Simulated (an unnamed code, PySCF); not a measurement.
System: lead atom, Pb, net charge 0, triplet state.

Wanted: ionisation energy (to the doublet state of charge +1; each state is the SCF solution reached for its spin), in eV. Conventions: valence correlation only, UHF/UKS for unpaired electrons, spin-orbit terms neglected. Frozen are the shells of the preceding noble gas and the d and f shells that filled before the atom's block. Elements after Kr use the def2 effective core potentials (scalar-relativistic). Basis-set limits of correlation are two-point, X^-3; Hartree-Fock from the larger set. The bracket is a focal-point correction in the basis named.

| level | program | ionisation energy (eV) | minus last row |
|---|---|---|---|
| HF/def2-QZVPPD | unnamed code | 6.56 | -0.36 |
| wB97X-V/def2-TZVPD | unnamed code | 6.84 | -0.08 |
| B2PLYP/def2-TZVPD | unnamed code | 6.88 | -0.04 |
| SCS-MP2/def2-SVPD | unnamed code | 6.71 | -0.21 |
| SCS-MP2/def2-TZVPPD | unnamed code | 6.76 | -0.16 |
| RI-MP2/CBS(def2-TZVPPD,def2-QZVPPD)+[CCSD(T)-MP2]/def2-SVPD | unnamed code | 6.91 | -0.01 |
| CCSD(T)/CBS(def2-TZVPPD,def2-QZVPPD) | unnamed code | 6.92 | 0.00 |

For comparison, minus the highest occupied orbital energy (PySCF): 5.27 eV at MN15/def2-TZVPD, 3.60 eV at M06-L/def2-TZVPD, 4.79 eV at PBE0/def2-TZVPD.

The unnamed code is a program for electronic structure.
